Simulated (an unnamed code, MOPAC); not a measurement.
(ClGeO1.5)8 cube, neutral singlet in the gas phase. The multiplicity was assumed; other spin states weren't computed. The geometry has Oh symmetry (within 0.05 Å) and had no frequency check at the DFT level, so a distortion to lower symmetry isn't ruled out.

Z-matrix (Å, degrees):
```
Ge
O 1 1.7643
Ge 2 1.7643 1 144.07
O 3 1.7643 2 111.55 1 -62.75
Ge 4 1.7643 3 144.07 2 62.75
O 5 1.7643 4 111.55 3 -62.75
Ge 6 1.7643 5 144.07 4 62.75
O 7 1.7643 6 111.55 5 -62.75
O 7 1.7643 8 111.55 1 -62.75
O 1 1.7643 2 111.55 3 -62.75
O 5 1.7643 4 111.55 3 62.75
Ge 11 1.7643 5 144.07 4 -62.75
O 12 1.7643 11 111.55 5 -62.75
Ge 13 1.7643 12 144.07 11 62.75
O 14 1.7643 13 111.55 12 62.75
Ge 15 1.7643 14 144.07 13 -62.75
O 16 1.7643 15 111.55 14 62.75
Ge 17 1.7643 16 144.07 15 -62.75
O 18 1.7643 17 111.55 16 62.75
O 18 1.7643 17 111.55 16 -62.75
Cl 3 2.1263 2 107.30 1 -180.00
Cl 14 2.1263 13 107.30 12 180.00
Cl 7 2.1263 8 107.30 1 180.00
Cl 18 2.1263 17 107.30 16 180.00
Cl 16 2.1263 15 107.30 14 180.00
Cl 5 2.1263 4 107.30 3 -180.00
Cl 1 2.1263 2 107.30 3 180.00
Cl 12 2.1263 13 107.30 14 -180.00
```
Charge 0, spin multiplicity 1.

All levels are single points at this geometry (PBE-D3(BJ)/def2-SVP); Pople sets use spherical d functions. Orbital energies aren't observables, and empty levels follow the basis.

```csv
level,HOMO (eV),LUMO (eV),gap (eV),dipole (D),"vertical IE, Delta-SCF (eV)"
PBE-D3(BJ)/def2-SVP in the unnamed code,-8.07,-3.93,4.13,0.00,9.62
PBE0-D3(BJ)/def2-SVP in the unnamed code,-9.74,-3.10,6.64,0.00,–
AM1 in MOPAC,-12.72,-4.16,8.56,0.00,–
PM3 in MOPAC,-10.26,-1.09,9.16,0.00,–
PM6 in MOPAC,-11.71,-3.31,8.40,0.00,–
PM7 in MOPAC,-10.21,-2.84,7.37,0.00,–
```

The unnamed code is a quantum-chemistry and plane-wave program.
